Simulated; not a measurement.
Trial structure: [Zr(OH)3]+ (intended: SMILES [OH][Zr+]([OH])[OH]), bond O4-H5 stretched by 0.5 A.

```xyz
7

Zr     0.0248    -0.0032    -0.0035
O      1.7340    -0.1678    -0.6244
H      2.6170    -0.2186    -1.0156
O     -0.5448    -0.7931     1.5469
H     -1.1440    -1.4073     2.7375
O     -1.1220     1.0190    -0.9908
H     -1.5648     1.5711    -1.6503
```
Charge +1, spin multiplicity 1.

**Question.** Where does a relaxation with PBE0/def2-TZVP with def2 ECPs, restricted take it?

**Answer.** After 12 energy evaluations the energy has fallen by 65.8 kcal/mol and the intended bonds are there. Against the start: Newly counted as bonds: O4–H5 (1.47 → 0.96 Å). The end point (C3v): minimum.

Final geometry:
Bonds (Å): Zr1–O2 1.868, Zr1–O4 1.868, Zr1–O6 1.868, O2–H3 0.960, O4–H5 0.960, O6–H7 0.960; angles (°): O2–Zr1–O4 112.3, O2–Zr1–O6 112.2, O4–Zr1–O6 112.2, Zr1–O2–H3 168.1, Zr1–O4–H5 168.1, Zr1–O6–H7 168.1.

Bonds are judged by distance (1.2 times the sum of covalent radii, 1.32 for bridging hydrogen, 1.5 where pieces are held stiffly; atoms across a flat four-ring of two O, N, S or halogen bridges, and doubly bridged s-block atoms, are not joined).
